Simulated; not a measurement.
H2Si2, SMILES `[Si]=[SiH2]` (excited triplet) (charge 0, multiplicity 3). This triplet is an excited state, 0.45 eV above the relaxed singlet at the level composite: frozen-core CCSD(T) with HF/cc-pVQZ and the correlation energy extrapolated as X^-3 from cc-pVTZ and cc-pVQZ, plus CCSDT(Q) minus CCSD(T) in cc-pVDZ.

Z-matrix (Å, degrees):
```
Si
H 1 1.4911
H 1 1.4911 2 105.90
Si 1 2.2838 2 127.06 3 180.00
```
Charge 0, spin multiplicity 3.

Frozen-core energies in 6-31g from the program at a geometry from B3LYP-D3(BJ)/def2-TZVP; the HF reference has <S^2> = 2.01 and the T1 diagnostic is 0.017.

```tsv
level	energy (Ha)
HF	-578.84467
MP2	-578.91924
CCSD	-578.94586
```

Task: Estimate the energies of CCSD(T), CCSDT, CCSDT(Q) and CCSDTQ, and give each level's difference from CCSDTQ.

Result: 
```csv
level,energy (Ha),difference from CCSDTQ (mHa)
MP2,-578.91924,29.86
CCSD,-578.94586,3.24
CCSD(T),-578.94814,0.97
CCSDT,-578.94893,0.18
CCSDT(Q),-578.94908,0.03
CCSDTQ,-578.94911,0.00
```
